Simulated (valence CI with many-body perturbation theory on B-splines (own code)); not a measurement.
# E1 transitions of Ra LXXXIV

Calculated by valence CI with perturbative core correlation (CI+MBPT): three valence electrons over a frozen Dirac-Fock core [He], radial functions for each j: 11 s, 11 p, 10 d, 8 f, 5 g, 2 h, with the one-electron correlation potential Σ1, the two-electron term Σ2, the three-electron term Σ3, Breit, model QED; selected CI, second order for the rest, scaled by the run's own slope (own B-spline code, finite nucleus).

No measured spectrum was set against this ion. As an estimate, large intervals hold to a few tenths of a per cent, small ones and those within an open d or f shell to about a per cent.

Lines 151 to 200 of 587 in falling wavelength, among levels below 1848.7 Ry, chosen from the strongest by gf and those to the six lowest levels. Wavelengths and rates use the calculated energies. Electric multipoles are in the length gauge, E1 and E2 with the static RPA response of the core. Weak lines are less certain than strong ones. Lines between different terms over intervals too small for the method are left out, as are lines whose strength nearly cancels. The highest levels of a list are the least certain.

Levels are named by their leading jj configuration (3d3/2^4 stands for four electrons in 3d with j = 3/2), which in mixed levels can hold well under half, so a name can repeat and another be missing. Letters in brackets count levels of one name in rising energy.

| λ vac (Å) | Upper | Lower | A (s⁻¹) | log gf | Branch % |
| --- | --- | --- | --- | --- | --- |
| 5.817 | (2s 2p1/2 5p3/2) J=5/2 | (2s 2p1/2 4d5/2) J=7/2 | 1.13e+13 | -0.47 | 10.4 |
| 5.723 | (2s 2p1/2 5g7/2) J=5/2 | (2s 2p1/2 4f7/2) J=5/2 | 6.56e+12 | -0.71 | 3.0 |
| 5.722 | (2s 2p1/2 5g7/2) J=7/2 [b] | (2s 2p1/2 4f7/2) J=7/2 [b] | 6.30e+12 | -0.61 | 2.9 |
| 5.721 | (2p1/2^2 5g7/2) J=7/2 | (2p1/2^2 4f7/2) J=7/2 | 7.45e+12 | -0.53 | 3.4 |
| 5.721 | (2s 2p1/2 5g7/2) J=7/2 [a] | (2s 2p1/2 4f7/2) J=7/2 [a] | 7.41e+12 | -0.54 | 3.4 |
| 5.720 | (2s^2 5g7/2) J=7/2 | (2s^2 4f7/2) J=7/2 | 7.41e+12 | -0.54 | 3.4 |
| 5.719 | (2s 2p1/2 5g7/2) J=9/2 | (2s 2p1/2 4f7/2) J=9/2 | 7.07e+12 | -0.46 | 3.2 |
| 5.685 | (2s 2p1/2 5g9/2) J=7/2 | (2s 2p1/2 4f7/2) J=5/2 | 1.98e+14 | 0.89 | 91.7 |
| 5.683 | (2s 2p1/2 5g9/2) J=9/2 [b] | (2s 2p1/2 4f7/2) J=7/2 [b] | 2.00e+14 | 0.99 | 93.0 |
| 5.683 | (2s 2p1/2 5g9/2) J=7/2 | (2s 2p1/2 4f7/2) J=7/2 [b] | 1.32e+13 | -0.29 | 6.1 |
| 5.682 | (2s 2p1/2 5g9/2) J=9/2 [a] | (2s 2p1/2 4f7/2) J=7/2 [a] | 2.10e+14 | 1.01 | 97.6 |
| 5.682 | (2s^2 5g9/2) J=9/2 | (2s^2 4f7/2) J=7/2 | 2.10e+14 | 1.01 | 97.8 |
| 5.680 | (2s 2p1/2 5g9/2) J=11/2 | (2s 2p1/2 4f7/2) J=9/2 | 2.10e+14 | 1.09 | 97.9 |
| 5.680 | (2s 2p1/2 5g9/2) J=9/2 [b] | (2s 2p1/2 4f7/2) J=9/2 | 1.05e+13 | -0.29 | 4.9 |
| 5.641 | (2p1/2^2 5f5/2) J=5/2 | (2p1/2^2 4d5/2) J=5/2 | 8.72e+12 | -0.60 | 2.3 |
| 5.632 | (2s 2p1/2 5f5/2) J=5/2 [a] | (2s 2p1/2 4d5/2) J=5/2 [a] | 8.59e+12 | -0.61 | 2.2 |
| 5.627 | (2s 2p1/2 5f5/2) J=7/2 | (2s 2p1/2 4d5/2) J=7/2 | 8.22e+12 | -0.51 | 2.2 |
| 5.623 | (2s^2 5f5/2) J=5/2 | (2s^2 4d5/2) J=5/2 | 8.66e+12 | -0.61 | 2.2 |
| 5.597 | (2s 2p1/2 5g7/2) J=5/2 | (2s 2p1/2 4f5/2) J=3/2 | 1.85e+14 | 0.72 | 83.9 |
| 5.596 | (2s 2p1/2 5g7/2) J=7/2 [b] | (2s 2p1/2 4f5/2) J=5/2 [b] | 1.91e+14 | 0.85 | 86.6 |
| 5.596 | (2s 2p1/2 5g7/2) J=5/2 | (2s 2p1/2 4f5/2) J=5/2 [b] | 2.31e+13 | -0.19 | 10.5 |
| 5.595 | (2s 2p1/2 5g7/2) J=7/2 [a] | (2s 2p1/2 4f5/2) J=5/2 [a] | 2.08e+14 | 0.89 | 94.4 |
| 5.595 | (2s^2 5g7/2) J=7/2 | (2s^2 4f5/2) J=5/2 | 2.07e+14 | 0.89 | 94.4 |
| 5.595 | (2p1/2^2 5g7/2) J=7/2 | (2p1/2^2 4f5/2) J=5/2 | 2.08e+14 | 0.89 | 94.5 |
| 5.593 | (2s 2p1/2 5g7/2) J=9/2 | (2s 2p1/2 4f5/2) J=7/2 | 2.07e+14 | 0.99 | 94.1 |
| 5.593 | (2s 2p1/2 5g7/2) J=7/2 [b] | (2s 2p1/2 4f5/2) J=7/2 | 1.73e+13 | -0.19 | 7.9 |
| 5.577 | (2p1/2^2 5f7/2) J=7/2 | (2p1/2^2 4d5/2) J=5/2 | 1.28e+14 | 0.68 | 34.7 |
| 5.575 | (2s 2p1/2 5f7/2) J=5/2 | (2s 2p1/2 4d5/2) J=3/2 | 1.14e+14 | 0.50 | 30.6 |
| 5.572 | (2s 2p1/2 5f7/2) J=7/2 [b] | (2s 2p1/2 4d5/2) J=5/2 [b] | 1.17e+14 | 0.64 | 31.5 |
| 5.571 | (2s 2p1/2 5f7/2) J=5/2 | (2s 2p1/2 4d5/2) J=5/2 [b] | 1.37e+13 | -0.42 | 3.7 |
| 5.568 | (2s 2p1/2 5f7/2) J=7/2 [a] | (2s 2p1/2 4d5/2) J=5/2 [a] | 1.27e+14 | 0.67 | 34.1 |
| 5.564 | (2s 2p1/2 5f7/2) J=9/2 | (2s 2p1/2 4d5/2) J=7/2 | 1.28e+14 | 0.77 | 34.4 |
| 5.562 | (2s 2p1/2 5f7/2) J=7/2 [b] | (2s 2p1/2 4d5/2) J=7/2 | 1.03e+13 | -0.42 | 2.8 |
| 5.560 | (2s^2 5f7/2) J=7/2 | (2s^2 4d5/2) J=5/2 | 1.28e+14 | 0.68 | 34.2 |
| 5.467 | (2p1/2^2 5d3/2) J=3/2 | (2p1/2^2 4p3/2) J=3/2 | 1.31e+13 | -0.63 | 4.0 |
| 5.460 | (2s 2p1/2 5d3/2) J=5/2 | (2s 2p1/2 4p3/2) J=5/2 | 1.16e+13 | -0.51 | 3.6 |
| 5.458 | (2s 2p1/2 5d3/2) J=3/2 [a] | (2s 2p1/2 4p3/2) J=3/2 [a] | 1.29e+13 | -0.64 | 2.4 |
| 5.449 | (2s^2 5d3/2) J=3/2 | (2s^2 4p3/2) J=3/2 | 1.29e+13 | -0.64 | 1.4 |
| 5.388 | (2s 2p1/2 5f5/2) J=3/2 | (2s 2p1/2 4d3/2) J=1/2 | 8.81e+13 | 0.19 | 22.4 |
| 5.379 | (2s 2p1/2 5f5/2) J=5/2 [b] | (2s 2p1/2 4d3/2) J=3/2 [b] | 9.93e+13 | 0.41 | 25.5 |
| 5.378 | (2s 2p1/2 5f5/2) J=3/2 | (2s 2p1/2 4d3/2) J=3/2 [b] | 2.95e+13 | -0.29 | 7.5 |
| 5.376 | (2p1/2^2 5f5/2) J=5/2 | (2p1/2^2 4d3/2) J=3/2 | 1.21e+14 | 0.50 | 32.0 |
| 5.370 | (2s 2p1/2 5f5/2) J=5/2 [a] | (2s 2p1/2 4d3/2) J=3/2 [a] | 1.19e+14 | 0.49 | 30.7 |
| 5.370 | (2s^2 5f5/2) J=5/2 | (2s^2 4d3/2) J=3/2 | 1.21e+14 | 0.50 | 30.7 |
| 5.366 | (2s 2p1/2 5f5/2) J=7/2 | (2s 2p1/2 4d3/2) J=5/2 | 1.20e+14 | 0.62 | 31.4 |
| 5.364 | (2s 2p1/2 5f5/2) J=5/2 [b] | (2s 2p1/2 4d3/2) J=5/2 | 2.01e+13 | -0.28 | 5.2 |
| 5.337 | (2s 2p1/2 5d5/2) J=3/2 | (2s 2p1/2 4p3/2) J=1/2 | 5.02e+13 | -0.07 | 6.8 |
| 5.335 | (2p1/2^2 5d5/2) J=5/2 | (2p1/2^2 4p3/2) J=3/2 | 7.01e+13 | 0.25 | 9.5 |
| 5.329 | (2s 2p1/2 5d5/2) J=7/2 | (2s 2p1/2 4p3/2) J=5/2 | 7.03e+13 | 0.38 | 9.5 |
| 5.329 | (2s 2p1/2 5d5/2) J=5/2 [b] | (2s 2p1/2 4p3/2) J=3/2 [b] | 5.96e+13 | 0.18 | 8.0 |

Question: How does gf follow from A for the line at 5.560 Å?

Answer: gf = 1.4992 × (2J+1)_upper × A / σ², with σ = 17985221 cm⁻¹ and 2J+1 = 8: gf = 4.75.

A run of the calculation behind this took 1.7 min of wall time on one thread of Arm Neoverse V2. The host was shared, so the time is rough.
